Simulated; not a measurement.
# Nudged elastic band run: AlCl2H4N

input.yaml

```yaml
crystal:
  periodic: [false, false, false]
  atoms:
    - { symbol: Al, position_ang: [0.011162, -0.057126, 0.195071] }
    - { symbol: H, position_ang: [-0.171908, 0.857395, 1.460269] }
    - { symbol: Cl, position_ang: [1.92605, -0.029312, -0.77102] }
    - { symbol: Cl, position_ang: [-1.668905, -0.261006, -1.122714] }
    - { symbol: "N", position_ang: [0.060257, -1.959848, 0.95637] }
    - { symbol: H, position_ang: [-0.696144, -2.505122, 0.56908] }
    - { symbol: H, position_ang: [0.928989, -2.408038, 0.70371] }
    - { symbol: H, position_ang: [-0.0215, -1.983043, 1.961934] }
basis:
  gaussian: { orbitals: def2-SVP }
hamiltonian:
  xc: hf
neb:
  order_check: false
  images: 7
  f_tol: 0.05
  max_iterations: 60
  final_atoms:
    - { symbol: Al, position_ang: [0.1236208, -0.81201917, -0.52687751] }
    - { symbol: H, position_ang: [-0.22931892, 0.53377891, 2.57426375] }
    - { symbol: Cl, position_ang: [1.90997494, 0.22860858, -0.86390881] }
    - { symbol: Cl, position_ang: [-1.68095845, -0.00669377, -1.22163946] }
    - { symbol: "N", position_ang: [0.14240329, -2.35324273, 0.30020932] }
    - { symbol: H, position_ang: [-0.66665461, -2.91605396, 0.48037454] }
    - { symbol: H, position_ang: [0.96592556, -2.80813003, 0.64472247] }
    - { symbol: H, position_ang: [-0.19699161, -0.21234783, 2.56555572] }
  initial_path:
    images:
      - { positions_ang: [[0.011162, -0.057126, 0.195071], [-0.171908, 0.857395, 1.460269], [1.92605, -0.029312, -0.77102], [-1.668905, -0.261006, -1.122714], [0.060257, -1.959848, 0.95637], [-0.696144, -2.505122, 0.56908], [0.928989, -2.408038, 0.70371], [-0.0215, -1.983043, 1.961934]] }
      - { positions_ang: [[0.01071997, -0.04327945, 0.14519429], [-0.13713559, 0.64421695, 1.57147346], [1.93572807, -0.02260883, -0.84738657], [-1.72585128, -0.19787421, -1.13249252], [0.06764321, -1.99586797, 0.89342431], [-0.62602096, -2.59496793, 0.46839485], [0.8551516, -2.39281619, 0.92311834], [-0.01223401, -1.74290237, 1.93097383]] }
      - { positions_ang: [[0.01027793, -0.02943289, 0.09531759], [-0.10236318, 0.43103889, 1.68267793], [1.94540614, -0.01590566, -0.92375314], [-1.78279757, -0.13474242, -1.14227104], [0.07502941, -2.03188794, 0.83047862], [-0.55589791, -2.68481387, 0.3677097], [0.7813142, -2.37759438, 1.14252668], [-0.00296802, -1.50276174, 1.90001367]] }
      - { positions_ang: [[0.0098359, -0.01558634, 0.04544088], [-0.06759077, 0.21786084, 1.79388239], [1.95508422, -0.00920248, -1.00011971], [-1.83974385, -0.07161063, -1.15204956], [0.08241562, -2.0679079, 0.76753293], [-0.48577487, -2.7746598, 0.26702455], [0.70747679, -2.36237257, 1.36193503], [0.00629797, -1.26262111, 1.8690535]] }
      - { positions_ang: [[0.00939386, -0.00173978, -0.00443583], [-0.03281836, 0.00468278, 1.90508686], [1.96476229, -0.00249931, -1.07648629], [-1.89669013, -0.00847884, -1.16182808], [0.08980182, -2.10392787, 0.70458724], [-0.41565183, -2.86450573, 0.1663394], [0.63363939, -2.34715077, 1.58134337], [0.01556395, -1.02248047, 1.83809333]] }
      - { positions_ang: [[0.0379506, -0.20430963, -0.13504625], [-0.0819435, 0.13695682, 2.07238108], [1.95106545, 0.05527766, -1.02334192], [-1.84275721, -0.00803258, -1.17678093], [0.10295219, -2.16625659, 0.60349276], [-0.47840252, -2.87739279, 0.24484818], [0.71671093, -2.46239558, 1.34718814], [-0.03757494, -0.81994731, 2.01995893]] }
      - { positions_ang: [[0.06650733, -0.40687948, -0.26565667], [-0.13106864, 0.26923085, 2.23967531], [1.93736862, 0.11305464, -0.97019755], [-1.78882429, -0.00758631, -1.19173377], [0.11610255, -2.2285853, 0.50239828], [-0.54115322, -2.89027985, 0.32335697], [0.79978248, -2.5776404, 1.11303292], [-0.09071383, -0.61741415, 2.20182452]] }
      - { positions_ang: [[0.09506407, -0.60944933, -0.39626709], [-0.18019378, 0.40150488, 2.40696953], [1.92367178, 0.17083161, -0.91705318], [-1.73489137, -0.00714004, -1.20668662], [0.12925292, -2.29091402, 0.4013038], [-0.60390391, -2.90316691, 0.40186575], [0.88285402, -2.69288521, 0.87887769], [-0.14385272, -0.41488099, 2.38369012]] }
      - { positions_ang: [[0.1236208, -0.81201917, -0.52687751], [-0.22931892, 0.53377891, 2.57426375], [1.90997494, 0.22860858, -0.86390881], [-1.68095845, -0.00669377, -1.22163946], [0.14240329, -2.35324273, 0.30020932], [-0.66665461, -2.91605396, 0.48037454], [0.96592556, -2.80813003, 0.64472247], [-0.19699161, -0.21234783, 2.56555572]] }
```

Run as:

```bash
$ dft run input.yaml --threads 2 --pin off --max-ram 3072MiB --backend cpu --events-out ev --progress --plain --runs-dir out
```

Output, in part (warnings, iteration lines, the closing report on the highest movable image, with atoms numbered from 0):

```
NEB end point (image 0): max|allowed force component| = 2.444e-2 eV/Å (the criterion of neb.relax_end_points is 1.000e-2)
NEB end point (image 8): max|allowed force component| = 1.077e-2 eV/Å (the criterion of neb.relax_end_points is 1.000e-2)
NEB iter   1: max|band force component| = 1.146e1 eV/Å  barrier→ = 5.1926 eV  barrier← = 4.1858 eV  Δτ_max = 0.2000 Å  (320 SCF iters)
NEB iter   2: max|band force component| = 3.243e0 eV/Å  barrier→ = 3.3226 eV  barrier← = 2.3158 eV  Δτ_max = 0.2000 Å  (218 SCF iters)
NEB iter   3: max|band force component| = 2.701e0 eV/Å  barrier→ = 2.5350 eV  barrier← = 1.5282 eV  Δτ_max = 0.1958 Å  (214 SCF iters)
NEB iter   4: max|band force component| = 1.227e0 eV/Å  barrier→ = 2.2554 eV  barrier← = 1.2486 eV  Δτ_max = 0.1990 Å  (219 SCF iters)
NEB iter   5: max|band force component| = 1.118e0 eV/Å  barrier→ = 2.1028 eV  barrier← = 1.0960 eV  Δτ_max = 0.2000 Å  (215 SCF iters)
NEB iter   6: max|band force component| = 5.642e-1 eV/Å  barrier→ = 1.8376 eV  barrier← = 0.8308 eV  Δτ_max = 0.0942 Å  (217 SCF iters)
NEB iter   7: max|band force component| = 2.524e0 eV/Å  barrier→ = 1.8215 eV  barrier← = 0.8147 eV  CI = image 3  Δτ_max = 0.2000 Å  (221 SCF iters)
NEB iter   8: max|band force component| = 1.141e0 eV/Å  barrier→ = 2.2128 eV  barrier← = 1.2060 eV  CI = image 3  Δτ_max = 0.1543 Å  (212 SCF iters)
NEB iter   9: max|band force component| = 6.393e-1 eV/Å  barrier→ = 2.2068 eV  barrier← = 1.2000 eV  CI = image 3  Δτ_max = 0.1929 Å  (206 SCF iters)
NEB iter  10: max|band force component| = 1.161e0 eV/Å  barrier→ = 2.1781 eV  barrier← = 1.1713 eV  CI = image 3  Δτ_max = 0.0939 Å  (217 SCF iters)
NEB iter  11: max|band force component| = 1.505e-1 eV/Å  barrier→ = 2.1721 eV  barrier← = 1.1652 eV  CI = image 3  Δτ_max = 0.0745 Å  (207 SCF iters)
NEB iter  12: max|band force component| = 1.042e-1 eV/Å  barrier→ = 2.1702 eV  barrier← = 1.1634 eV  CI = image 3  Δτ_max = 0.0135 Å  (187 SCF iters)
NEB iter  13: max|band force component| = 3.543e-2 eV/Å  barrier→ = 2.1698 eV  barrier← = 1.1630 eV  CI = image 3  Δτ_max = 0.0000 Å  (422 SCF iters)
Total energy: -33127.34953728 eV, -1217.4076409711 hartree
Atom 0 at     0.060965    -0.419313    -0.059777 Å, force    -0.035184    -0.019534     0.020222 eV/Å
Atom 1 at    -0.150843     0.065795     1.648068 Å, force     0.000414    -0.002501    -0.003848 eV/Å
Atom 2 at     1.924604     0.277902    -0.742826 Å, force     0.019010     0.004354    -0.007417 eV/Å
Atom 3 at    -1.705826     0.012938    -1.121740 Å, force     0.013871    -0.000202     0.008245 eV/Å
Atom 4 at     0.084877    -2.065491     0.833741 Å, force    -0.011462     0.000578     0.000827 eV/Å
Atom 5 at    -0.700662    -2.694294     0.795450 Å, force     0.000329    -0.001823    -0.007642 eV/Å
Atom 6 at     0.931494    -2.597738     0.950686 Å, force     0.006657     0.011977     0.000934 eV/Å
Atom 7 at    -0.076607    -0.925899     1.649098 Å, force     0.006366     0.007152    -0.011322 eV/Å
Dipole moment:    -0.001666    -0.660432     0.483189 e Å
```

The forces met the threshold. Neighbouring images differ by up to 1.4 eV, so the band resolves the path poorly. A vibrational analysis at the climbing image gives one clearly imaginary mode, 1697i cm⁻¹: a first-order saddle point. The orbitals stay closed-shell, which can raise the energy where a bond breaks towards radicals; this wasn't checked here.

Final band (atoms are numbered from 1 in the order of the input):

| image | path coordinate (Å) | energy (kJ/mol) | Al1–H2 (Å) | N5–H8 (Å) | H2–H8 (Å) |
| --- | --- | --- | --- | --- | --- |
| 0 | 0.00 | 0.0 | 1.57 | 1.01 | 2.89 |
| 1 | 0.55 | 13.4 | 1.57 | 1.01 | 2.29 |
| 2 | 1.11 | 71.8 | 1.62 | 1.04 | 1.64 |
| 3 | 1.66 | 209.4 | 1.79 | 1.41 | 0.99 |
| 4 | 2.10 | 148.7 | 2.04 | 1.89 | 0.78 |
| 5 | 2.54 | 111.1 | 2.34 | 2.34 | 0.75 |
| 6 | 2.98 | 100.3 | 2.66 | 2.73 | 0.75 |
| 7 | 3.42 | 97.5 | 3.03 | 3.07 | 0.75 |
| 8 | 3.86 | 97.1 | 3.40 | 3.14 | 0.75 |

Run time: 69 s on 2 threads of Arm Neoverse V1 (shared host), peak memory 0.16 GiB.
